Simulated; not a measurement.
Reactions of C$_{2}$H$_{8}$SSi, SMILES `CC[SiH2]S`.

Gas-phase electronic energies from the program, PBE0-D4/def2-TZVP geometries. CCSD(T)/CBS is the MP2 limit (def2-TZVPP, def2-QZVPP) plus CCSD(T) − MP2 in def2-TZVPP, frozen cores. This one scheme is used for every species. DFT in def2-TZVPP. For Se outer-core shells are correlated without core-valence functions, which leaves a few kJ/mol of doubt a bond. Scalar relativity is left out up to krypton. One conformer a species, not always the lowest.

```
                                     reaction  PBE-D4 (eV)  CCSD(T)/CBS(def2) (eV)
        `CC[SiH2]S` + PH₃ → `CC[SiH2]P` + H₂S         0.35                    0.40
  `CC[SiH2]S` + SiH₄ → `CC[SiH2][SiH3]` + H₂S         0.52                    0.63
  `CC[SiH2]S` + `OCO` → `OCO[SiH2]S` + ethane        -0.97                   -1.07
   `CC[SiH2]S` + H₂Se → `S[SiH2]C[SeH]` + CH₄        -0.08                   -0.08
`CC[SiH2]S` + `BNC` → `BN(C)[SiH2]S` + ethane        -0.36                   -0.45
           `CC[SiH2]S` → `[SiH3]S` + ethylene         1.58                    1.48
```

Largest T1 diagnostic: 0.013, for PH₃.

Wall-clock times of runs on species here (3 to 14 atoms): PBE0-D4/def2-TZVPP single point (16 runs), 0.25 to 4.4 s each; MP2/def2-QZVPP single point (8 runs), 4.6 to 45 s each. They ran on 2 to 4 threads of various AMD EPYC, Arm Neoverse and Intel Xeon processors (where recorded). Some hosts were shared with other jobs. The program was a development build.
